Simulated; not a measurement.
**Molecular dynamics of ClFH4W**

input.yaml

```yaml
crystal:
  periodic: [false, false, false]
  atoms:
    - { symbol: W, position_ang: [0.382566, -0.359573, 0.0] }
    - { symbol: H, position_ang: [-0.325382, 0.192052, 1.400173] }
    - { symbol: Cl, position_ang: [2.509582, 0.478526, 0.0] }
    - { symbol: H, position_ang: [0.061769, 1.281807, 0.0] }
    - { symbol: H, position_ang: [-1.1999, 0.13844, 0.0] }
    - { symbol: F, position_ang: [-0.433253, -2.053305, 0.0] }
    - { symbol: H, position_ang: [-0.325382, 0.192052, -1.400173] }
basis:
  gaussian: { orbitals: def2-SVP }
hamiltonian:
  xc: pbe0
md:
  timestep: 0.5
  n_steps: 300
  ensemble: nvt_nose_hoover
  temperature: 300.0
  initial_velocities: maxwell_boltzmann
  seed: 440700
```

Command:

```bash
$ dft run input.yaml --threads 1 --pin off --max-ram 2048MiB --backend cpu --events-out ev --progress --plain --runs-dir out
```

It starts from a relaxed structure.

Output, in part (step lines, the closing report, with atoms numbered from 0):

```
md step     0: t =     0.00 fs  T =   300.0 K  F+E_penalty+E_count = -17117.45511112 eV  E_kin = 0.193890 eV  conserved = -17117.26122112 eV  (30 SCF iters)
md step     1: t =     0.50 fs  T =   295.1 K  F+E_penalty+E_count = -17117.45195163 eV  E_kin = 0.190741 eV  conserved = -17117.26121093 eV  (34 SCF iters)
md step     2: t =     1.00 fs  T =   280.9 K  F+E_penalty+E_count = -17117.44265720 eV  E_kin = 0.181514 eV  conserved = -17117.26114355 eV  (34 SCF iters)
md step     3: t =     1.50 fs  T =   258.9 K  F+E_penalty+E_count = -17117.42835579 eV  E_kin = 0.167331 eV  conserved = -17117.26102563 eV  (34 SCF iters)
md step     4: t =     2.00 fs  T =   232.2 K  F+E_penalty+E_count = -17117.41095423 eV  E_kin = 0.150081 eV  conserved = -17117.26087566 eV  (34 SCF iters)
md step     5: t =     2.50 fs  T =   204.4 K  F+E_penalty+E_count = -17117.39284181 eV  E_kin = 0.132126 eV  conserved = -17117.26072187 eV  (34 SCF iters)
md step     6: t =     3.00 fs  T =   179.3 K  F+E_penalty+E_count = -17117.37644848 eV  E_kin = 0.115863 eV  conserved = -17117.26059603 eV  (36 SCF iters)
md step     7: t =     3.50 fs  T =   159.7 K  F+E_penalty+E_count = -17117.36375270 eV  E_kin = 0.103245 eV  conserved = -17117.26052504 eV  (35 SCF iters)
[... lines left out ...]
md step   297: t =   148.50 fs  T =   307.0 K  F+E_penalty+E_count = -17117.33156656 eV  E_kin = 0.198445 eV  conserved = -17117.26065463 eV  (35 SCF iters)
md step   298: t =   149.00 fs  T =   302.6 K  F+E_penalty+E_count = -17117.32791118 eV  E_kin = 0.195542 eV  conserved = -17117.26064156 eV  (35 SCF iters)
md step   299: t =   149.50 fs  T =   296.4 K  F+E_penalty+E_count = -17117.32318072 eV  E_kin = 0.191559 eV  conserved = -17117.26061579 eV  (35 SCF iters)
md step   300: t =   150.00 fs  T =   289.1 K  F+E_penalty+E_count = -17117.31770535 eV  E_kin = 0.186814 eV  conserved = -17117.26058371 eV  (31 SCF iters)
Total energy: -17117.31774835 eV, -629.0498247171 hartree
Atom 0 at     0.362130    -0.333265    -0.040100 Å, force    -0.668514    -0.791997     1.914607 eV/Å
Atom 1 at     0.182968    -0.091099     1.650554 Å, force    -0.042026    -0.329424    -1.045353 eV/Å
Atom 2 at     2.521482     0.390357     0.073155 Å, force     0.020509     0.164378    -0.117561 eV/Å
Atom 3 at     0.054467     1.212615     0.579210 Å, force     0.092781    -0.274489    -0.360739 eV/Å
Atom 4 at    -1.183339     0.005020     0.513718 Å, force     0.333124    -0.026260     0.229609 eV/Å
Atom 5 at    -0.260149    -2.129722     0.156587 Å, force     0.339929     0.953483    -0.185346 eV/Å
Atom 6 at    -0.796950     0.420793    -0.953961 Å, force    -0.075802     0.304308    -0.435218 eV/Å
Dipole moment:     0.118700    -0.010634    -0.295883 e Å
```

The steps, from the saved trajectory:

```json
{"time (fs)": "0", "T (K)": "300", "potential energy less start (eV)": "0.000", "conserved less start (meV/atom)": "0.00"}
{"time (fs)": "5", "T (K)": "144", "potential energy less start (eV)": "0.101", "conserved less start (meV/atom)": "0.08"}
{"time (fs)": "10", "T (K)": "57", "potential energy less start (eV)": "0.158", "conserved less start (meV/atom)": "0.09"}
{"time (fs)": "15", "T (K)": "186", "potential energy less start (eV)": "0.075", "conserved less start (meV/atom)": "0.02"}
{"time (fs)": "20", "T (K)": "160", "potential energy less start (eV)": "0.093", "conserved less start (meV/atom)": "0.09"}
{"time (fs)": "25", "T (K)": "141", "potential energy less start (eV)": "0.106", "conserved less start (meV/atom)": "0.07"}
{"time (fs)": "30", "T (K)": "156", "potential energy less start (eV)": "0.097", "conserved less start (meV/atom)": "0.04"}
{"time (fs)": "35", "T (K)": "127", "potential energy less start (eV)": "0.118", "conserved less start (meV/atom)": "0.10"}
{"time (fs)": "40", "T (K)": "179", "potential energy less start (eV)": "0.087", "conserved less start (meV/atom)": "0.05"}
{"time (fs)": "45", "T (K)": "146", "potential energy less start (eV)": "0.109", "conserved less start (meV/atom)": "0.06"}
{"time (fs)": "50", "T (K)": "179", "potential energy less start (eV)": "0.092", "conserved less start (meV/atom)": "0.10"}
{"time (fs)": "55", "T (K)": "259", "potential energy less start (eV)": "0.044", "conserved less start (meV/atom)": "0.03"}
{"time (fs)": "60", "T (K)": "117", "potential energy less start (eV)": "0.139", "conserved less start (meV/atom)": "0.07"}
{"time (fs)": "65", "T (K)": "73", "potential energy less start (eV)": "0.169", "conserved less start (meV/atom)": "0.11"}
{"time (fs)": "70", "T (K)": "249", "potential energy less start (eV)": "0.059", "conserved less start (meV/atom)": "0.02"}
{"time (fs)": "75", "T (K)": "216", "potential energy less start (eV)": "0.086", "conserved less start (meV/atom)": "0.08"}
{"time (fs)": "80", "T (K)": "132", "potential energy less start (eV)": "0.146", "conserved less start (meV/atom)": "0.09"}
{"time (fs)": "85", "T (K)": "209", "potential energy less start (eV)": "0.099", "conserved less start (meV/atom)": "0.04"}
{"time (fs)": "90", "T (K)": "242", "potential energy less start (eV)": "0.085", "conserved less start (meV/atom)": "0.09"}
{"time (fs)": "95", "T (K)": "235", "potential energy less start (eV)": "0.097", "conserved less start (meV/atom)": "0.08"}
{"time (fs)": "100", "T (K)": "211", "potential energy less start (eV)": "0.119", "conserved less start (meV/atom)": "0.05"}
{"time (fs)": "105", "T (K)": "168", "potential energy less start (eV)": "0.152", "conserved less start (meV/atom)": "0.11"}
{"time (fs)": "110", "T (K)": "241", "potential energy less start (eV)": "0.112", "conserved less start (meV/atom)": "0.06"}
{"time (fs)": "115", "T (K)": "216", "potential energy less start (eV)": "0.135", "conserved less start (meV/atom)": "0.06"}
{"time (fs)": "120", "T (K)": "191", "potential energy less start (eV)": "0.158", "conserved less start (meV/atom)": "0.11"}
{"time (fs)": "125", "T (K)": "298", "potential energy less start (eV)": "0.096", "conserved less start (meV/atom)": "0.07"}
{"time (fs)": "130", "T (K)": "296", "potential energy less start (eV)": "0.107", "conserved less start (meV/atom)": "0.07"}
{"time (fs)": "135", "T (K)": "188", "potential energy less start (eV)": "0.184", "conserved less start (meV/atom)": "0.11"}
{"time (fs)": "140", "T (K)": "199", "potential energy less start (eV)": "0.182", "conserved less start (meV/atom)": "0.09"}
{"time (fs)": "145", "T (K)": "295", "potential energy less start (eV)": "0.126", "conserved less start (meV/atom)": "0.07"}
{"time (fs)": "150", "T (K)": "289", "potential energy less start (eV)": "0.137", "conserved less start (meV/atom)": "0.09"}
```

All steps were run. The conserved energy stayed within 0.12 meV per atom of its start (net change 0.091 meV per atom), so the integration is sound. The mean temperature of the second half is 25 % below the set value. A run of 0.15 ps of so small a system gives no equilibrium averages.

The same pairs are bonded in the first frame and the last. Pairs count as bonded within 1.25 times the sum of covalent radii (0.12 Å more for H–H).

Last frame:

```xyz
7
Properties=species:S:1:pos:R:3
W 0.362 -0.333 -0.040
H 0.183 -0.091 1.651
Cl 2.522 0.390 0.073
H 0.054 1.213 0.579
H -1.183 0.005 0.514
F -0.260 -2.130 0.157
H -0.797 0.421 -0.954
```

Run time: 16 min on 1 thread of Intel(R) Xeon(R) Platinum 8488C (Sapphire Rapids), with other jobs on the host, peak memory 0.18 GiB.
